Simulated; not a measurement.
Cost against result

Saddle point of CH$_{7}$AlN$_{2}$, closed shell (CH₇AlN₂ ([CH3][NH][AlH][NH2]) → AlNH₂ ([NH][AlH]) + CH₅N ([CH3][NH2]) (still joined by a long Al–N bond); bonds formed: N2–H5; bonds broken: N4–H5; bonds weakened to dative contacts: Al1–N2), PBE0-D4/def2-TZVP structure:

```
atom    x (Å)    y (Å)    z (Å)
 Al1  -0.6950  -0.4965   1.3182
  N2   0.4257  -0.4142  -0.2652
  C3  -0.0294   0.1262  -1.5417
  N4   0.2987   0.7765   1.8635
  H5   0.7938   0.4098   0.5470
  H6  -1.8954  -1.5092   1.4695
  H7   1.1171  -1.1408  -0.4052
  H8  -0.6299  -0.5943  -2.1037
  H9   0.8103   0.4377  -2.1686
 H10  -0.6454   1.0080  -1.3532
 H11   0.4495   1.3967   2.6395
```

Barriers are electronic and count from the start structure reached by relaxing down the imaginary mode.

Program: an electronic-structure code. Basis: as named in each row. Cores are frozen in the correlated methods. B3LYP uses VWN-RPA correlation. Extrapolation: Hartree–Fock as exp(−7.88 √X), correlation as X^−2.97.

Times are rough, for one single point on 4 threads of a shared host (Intel Xeon).

The estimate by CCSD(T) at an estimated basis limit (MP2 extrapolated from triple and quadruple zeta, plus CCSD(T) − MP2 in triple zeta) is 2.444 eV.

```csv
method,basis,time (s),barrier (eV),method less estimate
HF,STO-3G,under 1,4.298,1.853
PBE-D4,STO-3G,under 1,2.392,-0.052
SPW92,def2-SVP,under 1,1.828,-0.617
B3LYP-D4,6-31G,1,2.276,-0.169
PBE-D4,def2-SVP,1,2.014,-0.430
PBE0-D4,def2-SVP,2,2.270,-0.174
SPW92,def2-TZVPP,3,1.951,-0.493
BLYP-D4,def2-TZVPP,4,2.248,-0.197
wB97M-V,def2-SVP,4,2.377,-0.067
B3LYP-D4,def2-TZVPP,5,2.425,-0.019
BHLYP-D4,def2-TZVPP,5,2.682,0.238
PBE-D4,def2-TZVPP,5,2.130,-0.314
CCSD(T),def2-SVP,6,2.398,-0.046
PBE0-D4,def2-TZVPP,6,2.356,-0.088
CAM-B3LYP-D4,def2-TZVPP,6,2.509,0.064
r2SCAN-D4,def2-TZVPP,6,2.320,-0.124
r2SCAN0-D4,def2-TZVPP,6,2.470,0.025
PBE-QIDH,def2-TZVPP,10,2.458,0.014
RPA on PBE,def2-TZVPP,10,2.401,-0.043
wB97M-V,def2-TZVPP,11,2.475,0.030
B2PLYP,def2-TZVPP,11,2.428,-0.016
B97M-V,def2-TZVPP,12,2.498,0.053
wB97X-V,def2-TZVPP,12,2.526,0.082
MP2,def2-QZVPP,36,2.380,-0.064
CCSD(T),def2-TZVPP,89,2.449,0.005
```

All methods are single points on the PBE0-D4 structures.

No T1 diagnostic of these runs exceeds 0.020.

Labels in which every atom is bracketed show which atoms are joined, not bond orders.
